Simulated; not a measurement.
Results of a calculation; reference values are marked as such.
Np II, configuration [Rn] 5f4 6d1 7s1 (the NIST ground configuration). Level of theory: scalar-relativistic Kohn-Sham, SCAN, spin-polarised, spherical densities, finite nucleus; open shells are filled with parallel spins first (spin-orbit coupling, left out, can overturn this in heavy ions); meta-GGA in the generalised Kohn-Sham scheme; Fermi nuclear charge, rms radius 5.7436 fm (a radial shooting solver on a logarithmic mesh with Libxc functionals).

Unscreened Slater integrals over Kohn-Sham orbitals (hartree). They are taken over the spin-up orbitals.

| integral | value |
|---|---|
| F0(6d,6d) | 0.31940 |
| F2(6d,6d) | 0.16823 |
| F4(6d,6d) | 0.11134 |
| F0(6d,7s) | 0.27719 |
| G2(6d,7s) | 0.10788 |
| F0(6d,5f) | 0.39296 |
| F2(6d,5f) | 0.13273 |
| F4(6d,5f) | 0.071891 |
| G1(6d,5f) | 0.086387 |
| G3(6d,5f) | 0.062070 |
| G5(6d,5f) | 0.046025 |
| F0(6d,6p) | 0.37756 |
| F2(6d,6p) | 0.17377 |
| G1(6d,6p) | 0.18554 |
| G3(6d,6p) | 0.11581 |
| F0(7s,7s) | 0.25333 |
| F0(7s,5f) | 0.31714 |
| G3(7s,5f) | 0.024748 |
| F0(7s,6p) | 0.30741 |
| G1(7s,6p) | 0.035028 |
| F0(5f,5f) | 0.65920 |
| F2(5f,5f) | 0.32203 |
| F4(5f,5f) | 0.20802 |
| F6(5f,5f) | 0.15187 |
| F0(5f,6p) | 0.55327 |
| F2(5f,6p) | 0.25299 |
| G2(5f,6p) | 0.18130 |
| G4(5f,6p) | 0.13108 |
| F0(6p,6p) | 0.50192 |
| F2(6p,6p) | 0.27343 |

Derived for the open shells (J is the average intra-shell exchange parameter used in DFT+U). 5f: F4/F2 = 0.646, F6/F2 = 0.472, J = (286 F2 + 195 F4 + 250 F6)/6435 = 0.02652 hartree. 6d: Racah B = F2/49 - 5 F4/441 = 0.002171 hartree, C = 35 F4/441 = 0.008836 hartree, C/B = 4.07, F4/F2 = 0.662, J = (F2 + F4)/14 = 0.01997 hartree.

Cost: the run behind this needed 0.44 s of wall time on one thread (processor not recorded).
